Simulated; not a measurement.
`[SiH3]O[SiH2][SiH3]` → `O[SiH2][SiH3]` + `[SiH2]` at 500 K and 1 bar (silylene loss).

Gas-phase electronic energies from the program, PBE0-D4/def2-TZVP geometries. CCSD(T)/CBS is the MP2 limit (def2-TZVPP, def2-QZVPP) plus CCSD(T) − MP2 in def2-TZVPP, frozen cores. This one scheme is used for every species. One conformer a species, not always the lowest.

```csv
species,CCSD(T)/CBS energy (Eh),H − E (kJ/mol),S (J/(mol·K))
`[SiH3]O[SiH2][SiH3]`,-947.28799,243.7,472.4
`O[SiH2][SiH3]`,-656.96789,187.7,379.8
`[SiH2]`,-290.19011,48.0,226.5
```

H − E and S are ideal-gas, rigid-rotor, harmonic terms from PBE0-D4/def2-TZVP, for one conformer and one mirror image of each species. 1 Eh = 2625.50 kJ/mol, R = 8.31446 J/(mol·K).

By hand: ΔE, ΔH, ΔS and ΔG.

ΔE = (-656.96789) + (-290.19011) − (-947.28799) = 0.12999 Eh = 341.3 kJ/mol. Δ(H − E) = 187.7 + 48.0 − 243.7 = -8.0, so ΔH = 333.3 kJ/mol. ΔS = 379.8 + 226.5 − 472.4 = 133.9 J/(mol·K). ΔG = 333.3 − 500 × (133.9)/1000 = 266.4 kJ/mol.

By hand: the equilibrium constant, and the temperature at which ΔG would vanish if ΔH and ΔS stayed fixed.

log₁₀ K = −ΔG/(RT ln 10) = -27.8. ΔG = 0 at ΔH/ΔS = 2489 K.

The number of gas molecules changes by +1, which sets the sign of ΔS. A doubt of 5 kJ/mol in ΔE shifts log₁₀ K by 0.5 here. Other conformers and mirror images would add mixing entropy, several J/(mol·K) or more a flexible species. Modes under 60 cm⁻¹, often nearly free rotors, make the harmonic entropy too high. These are equilibria of isolated gas molecules and say nothing of rates. Largest T1 diagnostic: 0.014 (customary marks: 0.02 for closed shells, 0.045 for open ones).

Wall-clock times of runs on species here (3 to 12 atoms): CCSD(T)/def2-QZVPP single point, 2.1 s on 2 threads; PBE0-D4/def2-TZVPP single point (3 runs), 0.25 to 2.7 s each on 2 to 4 threads; MP2/def2-QZVPP single point (2 runs), 11 to 19 s each on 2 to 4 threads; PBE0-D4/def2-TZVP vibrational analysis (3 runs), 0.9 s to 2.3 min each on 2 to 4 threads. The processor was AMD EPYC 7R13 (where recorded). Some hosts were shared, and the program was a development build.
